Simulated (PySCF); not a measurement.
## Ions at one geometry of [Ra(NH3)]2+

PySCF 2.14.0, RKS PBE0, Ra CRENBL with ECP78, N def2-SVP, H def2-SVP; non-relativistic Hamiltonian with scalar-relativistic core potentials where named; density fitting; no spin-orbit coupling; singlets restricted, open shells unrestricted. The geometry is relaxed for charge +2, singlet, vacuum:

```xyz
5

Ra    0.0000    0.0000   -0.1883
N     0.0000    0.0000    2.6459
H     0.9291    0.0000    3.0865
H    -0.4646    0.8046    3.0865
H    -0.4645   -0.8046    3.0865
```

Energies count from the relaxed state; an electron taken off or put on is at rest in vacuum. Charges and spins are Mulliken's.

| state | energy (eV) | spin squared | charge on Ra1 (e) | spin on Ra1 (e) | dipole about the centre of mass (D) |
| --- | --- | --- | --- | --- | --- |
| charge +2, singlet, vacuum | 0.00 | 0.00 | 1.81 | 0.00 | 2.71 |
| charge +3, doublet, vacuum | 21.41 | 0.75 | 1.99 | 0.03 | 12.57 |

Q: What does the state charge +1, doublet, vacuum give?

A: energy (eV) -8.98, spin squared 0.75, charge on Ra1 (e) 0.86, spin on Ra1 (e) 0.99, dipole about the centre of mass (D) 3.21.

With an electron taken off (doublet) the charges change, summed by element, by Ra +0.17 e, N +0.46 e, H +0.36 e. The vertical ionisation energy is 21.41 eV, against −ε(HOMO) = 18.48 eV of the relaxed state. The level lies 2.9 eV too high, as is usual for semilocal functionals and global hybrids, which keep a self-interaction error.

With an electron put on (doublet) the charges change, summed by element, by Ra -0.96 e, N +0.04 e, H -0.09 e. The vertical electron affinity is 8.98 eV, against −ε(LUMO) = 10.41 eV of the relaxed state.

Open shells may have lower solutions than those found.

Cost: 5 timed runs behind this (inputs of 5 atoms) took 0.8 to 11 s of wall time each (median 3.8 s), on 2 threads of Arm Neoverse V1. The hosts were shared, so the times are rough.
